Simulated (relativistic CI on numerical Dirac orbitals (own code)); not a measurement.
Bk35+: sensitivity of the levels to the model

Base calculation: Dirac-Coulomb-Breit CI, separate exchange-only KLI orbitals for each configuration, model QED (radiative potential, 1s self-energy scaled to tabulated hydrogen-like ionisation energies), unscaled Slater integrals.

Configuration list (outside the closed core [Kr]): 4d¹⁰4f¹⁴5s², 4d¹⁰4f¹⁴5s5p, 4d¹⁰4f¹⁴5s5d, 4d¹⁰4f¹⁴5s5f, 4d¹⁰4f¹³5s²5p, 4d¹⁰4f¹⁴5p5d, 4d¹⁰4f¹⁴5s5g, 4d¹⁰4f¹³5s²5d, 4d¹⁰4f¹⁴5s6s, 4d¹⁰4f¹⁴5p5g, 4d¹⁰4f¹⁴5d5f, 4d¹⁰4f¹⁴5s6p, 4d¹⁰4f¹³5s²5f, 4d¹⁰4f¹⁴5s6d, 4d¹⁰4f¹³5s²6s, 4d⁹4f¹⁴5s²5p, 4d¹⁰4f¹⁴5p², 4d¹⁰4f¹³5p³, 4d¹⁰4f¹³5p²5d, 4d¹⁰4f¹⁴5d², 4d¹⁰4f¹³5p5d², 4d¹⁰4f¹³5d³, 4d¹⁰4f¹⁴5f², 4d¹⁰4f¹³5p5f², 4d¹⁰4f¹³5d5f², 4d¹⁰4f¹⁴5p5f, 4d¹⁰4f¹³5p²5f, 4d¹⁰4f¹³5p5d5f, 4d¹⁰4f¹⁴5g², 4d¹⁰4f¹³5p5g², 4d¹⁰4f¹³5d5g², 4d¹⁰4f¹⁴5d5g, 4d¹⁰4f¹³5p5d5g, 4d¹⁰4f¹³5d²5g. Double excitations out of closed p, d and f shells are left out; levels of such configurations are missing from the list, as are those of other unlisted configurations, and high levels can miss mixing partners. These lack a partner that the ground configuration has and come out too high: 4d¹⁰4f¹³5s²6s, 4d⁹4f¹⁴5s²5p, 4d¹⁰4f¹³5s²5f.

Variants: (1) QED terms removed. Shifts of the energy above 4d¹⁰4f¹⁴5s² ¹S0, in eV, for the lowest level and the first level of each name with at least 55 % of one term (blank where a level changes its place among those of its configuration and J or its character, or is not in the variant):

```tsv
Level	Base	Δ(1)
4d¹⁰4f¹⁴5s² ¹S0	0.000	0.000
4d¹⁰4f¹⁴5s5p ³P°0	69.881	+0.955
4d¹⁰4f¹⁴5s5p ³P°1	75.541	+0.956
4d¹⁰4f¹⁴5p² ³P0	158.182	+1.934
4d¹⁰4f¹⁴5s5p ³P°2	174.293	+0.933
4d¹⁰4f¹⁴5s5p ¹P°1	185.977	+0.939
4d¹⁰4f¹⁴5p² ³P1	257.155	+1.920
4d¹⁰4f¹⁴5p² ¹D2	258.389	+1.895
4d¹⁰4f¹³5s²5p ³D3	277.601	-0.336
4d¹⁰4f¹³5s²5p ³G3	293.388	-0.390
4d¹⁰4f¹⁴5s5d ³D1	300.223	+1.169
4d¹⁰4f¹⁴5s5d ³D2	302.903	+1.159
4d¹⁰4f¹⁴5s5d ³D3	319.303	+1.128
4d¹⁰4f¹⁴5s5d ¹D2	324.246	+1.166
4d¹⁰4f¹⁴5p² ³P2	363.600	+1.877
4d¹⁰4f¹⁴5p² ¹S0	368.949	+1.898
4d¹⁰4f¹⁴5p5d ³F°2	374.859	+2.155
4d¹⁰4f¹³5s²5p ³G5	381.753	-0.351
4d¹⁰4f¹³5s²5p ³F4	385.211	-0.351
4d¹⁰4f¹³5s²5p ³D1	396.203	-0.405
4d¹⁰4f¹⁴5s5f ³F°2	469.894	+1.193
4d¹⁰4f¹⁴5s5f ³F°4	473.733	+1.189
```

At this charge energies of transitions that change n are usually good to better than 1 %, and those within a shell (Δn = 0) to a few per cent.

Ionisation energy from the two ground configurations alone: base 1350.3 eV; QED terms removed 1351.44 eV. The NIST ASD value (theoretical) is 1360 eV.

LS names give the leading component of a level, which can be under half, so a name can repeat, a term be missing and a line seem to break the LS rules.

Of two timed runs behind this, the shorter took 8.3 s of wall time and the longer 10 s, on one thread of Intel Xeon 6975P-C (Granite Rapids). The hosts were shared with other jobs.
